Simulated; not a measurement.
The numbers below are computed, except where a source is named.
All-electron atom: the neptunium ion Np67+ in [Ar] 3d7.75 4d0.25 (fractional occupations, a model configuration).

Level of theory: Dirac Kohn-Sham, exchange-only LDA, spin-unpolarised, spherical densities, point nucleus; open shells fill j = l - 1/2 first (a radial shooting solver on a logarithmic mesh with Libxc functionals).

Energy parts (eV):
part                   energy
total              -665536.29
kinetic             843930.71
electron-nucleus  -1592206.87
Hartree              90636.29
exchange             -7896.43

Orbitals (lengths in bohr, moments of r in powers of bohr):
| orbital | occ. | eigenvalue (eV) | <r^4> | <r> | <r^2> | small-component weight |
|---|---|---|---|---|---|---|
| 1s1/2 | 2 | -123560.7 | 1.845e-07 | 0.01342 | 0.0002535 | 1.31e-01 |
| 2s1/2 | 2 | -26880.17 | 0.00002450 | 0.05538 | 0.003704 | 3.11e-02 |
| 2p1/2 | 2 | -26123.15 | 0.00001395 | 0.04478 | 0.002545 | 3.12e-02 |
| 2p3/2 | 4 | -22053.24 | 0.00002663 | 0.05504 | 0.003689 | 2.63e-02 |
| 3s1/2 | 2 | -9892.962 | 0.0007780 | 0.1407 | 0.02278 | 1.13e-02 |
| 3p1/2 | 2 | -9571.699 | 0.0006479 | 0.1317 | 0.02030 | 1.12e-02 |
| 3p3/2 | 4 | -8563.063 | 0.001002 | 0.1484 | 0.02555 | 9.89e-03 |
| 3d3/2 | 4 | -8092.728 | 0.0006025 | 0.1271 | 0.01881 | 9.70e-03 |
| 3d5/2 | 3.75 | -7882.876 | 0.0006816 | 0.1320 | 0.02017 | 9.36e-03 |
| 4d3/2 | 0.25 | -4311.637 | 0.01076 | 0.2738 | 0.08611 | 4.77e-03 |
| 4d5/2 | 0 | -4232.600 | 0.01168 | 0.2800 | 0.08987 | 4.66e-03 |

The highest occupied level is 4d3/2 at -4311.6 eV. Summed over all electrons, <r^2> = 0.3886 bohr^2, which gives a Langevin (diamagnetic) susceptibility term of -0.308 x 10^-6 cm^3/mol.

Time and hardware: the run behind this took 0.09 s of wall time on one thread of Intel Xeon Platinum 8488C. The host was shared with other jobs, which can slow a run.
